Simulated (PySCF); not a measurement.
Isomers of C6H16N2Si.

All values: PBE0/pcSseg-1 (PySCF) at GFN2-xTB geometries, gas phase, one conformer each.

Question: Rank by HOMO–LUMO gap, highest first.
A. `[CH3:1]/[N:2]=[CH:3]\[C@@:4]([CH3:5])([NH:6][CH3:7])[SiH2:8][CH3:9]` with N2–C3–C4–C5 40°, C3–C4–N6–C7 -67°, C3–C4–Si8–C9 -53°
B. `[CH3:1]/[CH:2]=[N:3]\[Si:4]([CH3:5])([CH3:6])[N:7]([CH3:8])[CH3:9]` with C2–N3–Si4–C5 -78°, N3–Si4–N7–C8 -166°
C. `[CH3:1]/[CH:2]=[N:3]/[Si@H:4]([CH3:5])[CH2:6][N:7]([CH3:8])[CH3:9]` with C2–N3–Si4–C5 5°, N3–Si4–C6–N7 -146°, Si4–C6–N7–C8 -58°
D. `[CH3:1][N:2]([CH3:3])[CH2:4]/[CH:5]=[N:6]\[SiH:7]([CH3:8])[CH3:9]` with C1–N2–C4–C5 -167°, N2–C4–C5–N6 -147°, C5–N6–Si7–C8 -115°

Answer: A (6.40 eV), D (5.98 eV), B (5.76 eV), C (5.35 eV).

Question: Rank by HOMO energy, lowest first.
A. `[CH3:1]/[N:2]=[CH:3]\[C@@:4]([CH3:5])([NH:6][CH3:7])[SiH2:8][CH3:9]` with N2–C3–C4–C5 40°, C3–C4–N6–C7 -67°, C3–C4–Si8–C9 -53°
B. `[CH3:1]/[CH:2]=[N:3]/[Si@H:4]([CH3:5])[CH2:6][N:7]([CH3:8])[CH3:9]` with C2–N3–Si4–C5 5°, N3–Si4–C6–N7 -146°, Si4–C6–N7–C8 -58°
C. `[CH3:1]/[CH:2]=[N:3]\[Si:4]([CH3:5])([CH3:6])[N:7]([CH3:8])[CH3:9]` with C2–N3–Si4–C5 -78°, N3–Si4–N7–C8 -166°

Answer: A (-6.52 eV), C (-6.09 eV), B (-5.61 eV).

Question: Rank by the lowest Hirshfeld charge on any atom, highest value first.
A. `[CH3:1]/[CH:2]=[N:3]/[Si@H:4]([CH3:5])[CH2:6][N:7]([CH3:8])[CH3:9]` with C2–N3–Si4–C5 5°, N3–Si4–C6–N7 -146°, Si4–C6–N7–C8 -58°
B. `[CH3:1]/[N:2]=[CH:3]\[C@@:4]([CH3:5])([NH:6][CH3:7])[SiH2:8][CH3:9]` with N2–C3–C4–C5 40°, C3–C4–N6–C7 -67°, C3–C4–Si8–C9 -53°
C. `[CH3:1]/[CH:2]=[N:3]\[Si:4]([CH3:5])([CH3:6])[N:7]([CH3:8])[CH3:9]` with C2–N3–Si4–C5 -78°, N3–Si4–N7–C8 -166°

Answer: B (-0.212 e), A (-0.242 e), C (-0.252 e).

All values together:

```tsv
SMILES	μ (D)	HOMO (eV)	LUMO (eV)	lowest IAO charge (e)	highest IAO charge (e)	lowest Hirshfeld charge (e)	highest Hirshfeld charge (e)
C/C=N\[Si](C)(C)N(C)C	1.80	-6.09	-0.33	-0.744 (C)	+1.244 (Si)	-0.252 (N)	+0.448 (Si)
CN(C)C/C=N\[SiH](C)C	1.82	-6.45	-0.47	-0.726 (C)	+1.026 (Si)	-0.239 (N)	+0.393 (Si)
C/C=N/[Si@H](C)CN(C)C	1.74	-5.61	-0.27	-0.740 (C)	+0.977 (Si)	-0.242 (N)	+0.376 (Si)
C/N=C\[C@@](C)(NC)[SiH2]C	2.35	-6.52	-0.12	-0.713 (C)	+0.762 (Si)	-0.212 (C)	+0.339 (Si)
```

Conformers: `[CH3:1]/[CH:2]=[N:3]\[Si:4]([CH3:5])([CH3:6])[N:7]([CH3:8])[CH3:9]` with C2–N3–Si4–C5 -78°, N3–Si4–N7–C8 -166°; `[CH3:1][N:2]([CH3:3])[CH2:4]/[CH:5]=[N:6]\[SiH:7]([CH3:8])[CH3:9]` with C1–N2–C4–C5 -167°, N2–C4–C5–N6 -147°, C5–N6–Si7–C8 -115°; `[CH3:1]/[CH:2]=[N:3]/[Si@H:4]([CH3:5])[CH2:6][N:7]([CH3:8])[CH3:9]` with C2–N3–Si4–C5 5°, N3–Si4–C6–N7 -146°, Si4–C6–N7–C8 -58°; `[CH3:1]/[N:2]=[CH:3]\[C@@:4]([CH3:5])([NH:6][CH3:7])[SiH2:8][CH3:9]` with N2–C3–C4–C5 40°, C3–C4–N6–C7 -67°, C3–C4–Si8–C9 -53°.

Run times: 4 timed runs behind this (PBE0/pcSseg-1 NMR shielding; inputs of 25 atoms) took 62 to 79 s of wall time each, on one thread of Arm Neoverse V1. The hosts were shared, so the times are rough.
